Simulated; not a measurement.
Results of a calculation; reference values are marked as such.
The nobelium ion No83+, 19 electrons, occupied as [Ar] 3d1.

Level of theory: scalar-relativistic Kohn-Sham, SCAN, spin-polarised, spherical densities, finite nucleus; open shells are filled with parallel spins first (spin-orbit coupling, left out, can overturn this in heavy ions); meta-GGA in the generalised Kohn-Sham scheme; Fermi nuclear charge, rms radius 5.9 fm (estimated from 0.836 A^(1/3) + 0.57 fm) (a radial shooting solver on a logarithmic mesh with Libxc functionals).

Energy parts (hartree):
| part | energy |
|---|---|
| total | -27638.7492 |
| kinetic | 35976.9440 |
| electron-nucleus | -65746.3846 |
| Hartree | 2415.3902 |
| exchange-correlation | -284.6988 |

Orbitals (lengths in bohr, moments of r in powers of bohr; <r^-3> diverges for s and p1/2; r(90%) holds 90 % of the orbital's charge):
orbital,occ.,eigenvalue (hartree),r(90%),<1/r>,<r^-3>
1s up,1,-5796.910,0.0218,149.9,-
1s down,1,-5796.900,0.0218,149.9,-
2s up,1,-1350.627,0.0759,35.65,-
2s down,1,-1350.229,0.0759,35.66,-
2p up,3,-1131.159,0.0761,27.82,75910
2p down,3,-1130.800,0.0761,27.83,75970
3s up,1,-525.3500,0.176,13.67,-
3s down,1,-524.8145,0.176,13.66,-
3p up,3,-463.0918,0.185,11.52,21870
3p down,3,-462.5935,0.185,11.51,21820
3d up,1,-424.5893,0.171,10.54,2244

The highest occupied level is 3d up at -11553.7 eV. The density falls to 0.001 e/bohr^3 at r = 0.42 bohr. The electron density at the nucleus is 1.625e+07 e/bohr^3 (large components only). For comparison, the ionisation energy in NIST's Atomic Spectra Database is 11840 eV (theoretical). In exact Kohn-Sham theory the highest level is minus the ionisation energy, but local and semilocal functionals leave it too shallow, through self-interaction and a potential that decays too fast; potentials with the right tail come closer. Summed over all electrons, <r^2> = 0.1774 bohr^2, which gives a Langevin (diamagnetic) susceptibility term of -0.141 x 10^-6 cm^3/mol.

Empty levels of this run are not shown, since the potential may be unsettled where no density lies.

Run time: the run behind this took 0.15 s (wall time) on one thread (processor not recorded).
